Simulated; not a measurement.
The selenium ion Se2+, 32 electrons, occupied as [Ar] 3d10 4s2 4p1.5 5s0.5 (fractional occupations, a model configuration).

Calculated with a radial shooting solver on a logarithmic mesh with Libxc functionals: scalar-relativistic Kohn-Sham, BLYP, spin-unpolarised, spherical densities, finite nucleus; Fermi nuclear charge, rms radius 4.14 fm.

Energy parts (eV):
total: -66095.734
kinetic: 67450.127
electron-nucleus: -158532.271
Hartree: 27367.151
exchange-correlation: -2380.740

Orbitals (lengths in bohr, moments of r in powers of bohr; <r^-3> diverges for s and p1/2; r(90%) holds 90 % of the orbital's charge):
1s: occ. 2; eigenvalue (eV) -12534.17; r(90%) 0.0788; <r^2> 0.002616; <r^4> 0.00001763
2s: occ. 2; eigenvalue (eV) -1633.297; r(90%) 0.303; <r^2> 0.04528; <r^4> 0.003546
2p: occ. 6; eigenvalue (eV) -1440.041; r(90%) 0.279; <r^-3> 1228; <r^2> 0.03585; <r^4> 0.002579
3s: occ. 2; eigenvalue (eV) -238.8187; r(90%) 0.856; <r^2> 0.3794; <r^4> 0.2299
3p: occ. 6; eigenvalue (eV) -178.3929; r(90%) 0.902; <r^-3> 174.4; <r^2> 0.4075; <r^4> 0.2836
3d: occ. 10; eigenvalue (eV) -78.5821; r(90%) 1.04; <r^-3> 20.05; <r^2> 0.4922; <r^4> 0.5374
4s: occ. 2; eigenvalue (eV) -39.7922; r(90%) 2.46; <r^2> 3.170; <r^4> 15.52
4p: occ. 1.5; eigenvalue (eV) -27.3403; r(90%) 2.92; <r^-3> 16.26; <r^2> 4.376; <r^4> 30.65
5s: occ. 0.5; eigenvalue (eV) -12.5831; r(90%) 5.78; <r^2> 18.36; <r^4> 482.0
4d: occ. 0; eigenvalue (eV) -12.1054; r(90%) 4.69; <r^-3> 0.9024; <r^2> 10.91; <r^4> 199.6
5p: occ. 0; eigenvalue (eV) -9.5292; r(90%) 6.86; <r^-3> 3.335; <r^2> 25.81; <r^4> 954.4

The highest occupied level is 5s at -12.583 eV. The electron density at the nucleus is 4.031e+04 e/bohr^3 (large components only). Summed over all electrons, <r^2> = 30.52 bohr^2, which gives a Langevin (diamagnetic) susceptibility term of -24.2 x 10^-6 cm^3/mol. The density falls to 0.001 e/bohr^3 at r = 4.07 bohr.

Time and hardware: the run behind this needed 0.15 s of wall time on one thread (processor not recorded).
